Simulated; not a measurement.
The numbers below are computed, except where a source is named.
All-electron atom: Ce2+ in [Xe] 4f2.

Code: a radial shooting solver on a logarithmic mesh with Libxc functionals. Model: Dirac Kohn-Sham, exchange-only PBE, spin-unpolarised, spherical densities, finite nucleus; open shells fill j = l - 1/2 first; Fermi nuclear charge, rms radius 4.8771 fm.

Energy parts (eV):
part                  energy
total             -241122.31
kinetic            258745.36
electron-nucleus  -587087.42
Hartree             92850.84
exchange            -5631.09

Orbitals (lengths in bohr, moments of r in powers of bohr; r(max) is where P^2 peaks; r(90%) holds 90 % of the orbital's charge):
orbital  occ.  eigenvalue (eV)  r(90%)      <r^2>   r(max)   <1/r>  small-component weight
1s1/2       2        -40238.07  0.0443  0.0008209  0.01574   63.34                4.61e-02
2s1/2       2        -6444.005   0.163    0.01300  0.08922   14.93                1.00e-02
2p1/2       2        -6084.865   0.145   0.009533  0.06798   14.92                1.00e-02
2p3/2       4        -5638.172   0.153    0.01079  0.07323   13.51                9.44e-03
3s1/2       2        -1390.042   0.409    0.08863   0.2548   5.389                3.07e-03
3p1/2       2        -1237.890   0.403    0.08352   0.2415   5.302                3.01e-03
3p3/2       4        -1150.097   0.420    0.09105   0.2529   4.952                2.84e-03
3d3/2       4        -884.0032   0.394    0.07454   0.2033   4.818                2.72e-03
3d5/2       6        -865.1396   0.399    0.07668   0.2065   4.729                2.67e-03
4s1/2       2        -284.6513   0.918     0.4605   0.5938   2.228                9.41e-04
4p1/2       2        -228.2340   0.958     0.4927   0.6033   2.123                8.74e-04
4p3/2       4        -209.4980   0.998     0.5347   0.6278   2.008                8.19e-04
4d3/2       4        -116.9973    1.12     0.6428   0.6496   1.785                6.72e-04
4d5/2       6        -113.7401    1.14     0.6601   0.6577   1.756                6.58e-04
4f5/2       2         -11.8898    2.23      2.132   0.7249   1.125                3.02e-04
4f7/2       0         -11.6051    2.27      2.208   0.7304   1.111                2.96e-04
5s1/2       2         -48.7645    2.22      2.685    1.389  0.8585                2.00e-04
5p1/2       2         -33.8363    2.55      3.450    1.526  0.7527                1.57e-04
5p3/2       4         -31.2672    2.68      3.796    1.596  0.7123                1.44e-04

The highest occupied level is 4f5/2 at -11.890 eV. The electron density at the nucleus is 3.829e+05 e/bohr^3. The density falls to 0.001 e/bohr^3 at r = 3.72 bohr. Summed over all electrons, <r^2> = 43.85 bohr^2, which gives a Langevin (diamagnetic) susceptibility term of -34.7 x 10^-6 cm^3/mol. For comparison, the ionisation energy in NIST's Atomic Spectra Database is 20.197 eV (semi-empirical). In exact Kohn-Sham theory the highest level is minus the ionisation energy, but local and semilocal functionals leave it too shallow, through self-interaction and a potential that decays too fast; potentials with the right tail come closer.

Beside tabulated values, note that spin-unpolarised runs miss the spin-polarisation part of the exchange energy of open shells.

Run time: the run behind this took 0.19 s on one thread (processor not recorded).
